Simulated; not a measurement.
Task: Valence configurations of the radon ion Rn3+. Calculated with a radial shooting solver on a logarithmic mesh with Libxc functionals: scalar-relativistic Kohn-Sham, PBE, spin-polarised, spherical densities, point nucleus; open shells are filled with parallel spins first (spin-orbit coupling, left out, can overturn this in heavy ions). Order these by energy: [Xe] 4f13 5d8 6s2 6p6; [Xe] 4f14 5d9 6s2 6p4; [Xe] 4f14 5d9 6p6; [Xe] 4f14 5d10 6s1 6p4; [Xe] 4f13 5d10 6p6; [Xe] 4f14 5d10 6p5; [Xe] 4f14 5d8 6s2 6p5; [Xe] 4f12 5d10 6s2 6p5; [Xe] 4f13 5d10 6s2 6p4; [Hg] 6p3.

Result: From the lowest, in eV above it: [Hg] 6p3 0.000; [Xe] 4f14 5d10 6s1 6p4 16.593; [Xe] 4f14 5d10 6p5 34.902; [Xe] 4f14 5d9 6s2 6p4 45.286; [Xe] 4f14 5d9 6p6 81.002; [Xe] 4f14 5d8 6s2 6p5 93.308; [Xe] 4f13 5d10 6s2 6p4 224.82; [Xe] 4f13 5d10 6p6 260.85; [Xe] 4f13 5d8 6s2 6p6 328.87; [Xe] 4f12 5d10 6s2 6p5 469.80. NIST lists [Hg] 6p3 as the ground configuration; this level of theory agrees among the configurations tried. The energies are those of spherical high-spin densities, not of single terms.

Timing: 10 timed runs behind this needed 0.49 to 0.63 s of wall time each (median 0.52 s), on one thread (processor not recorded).
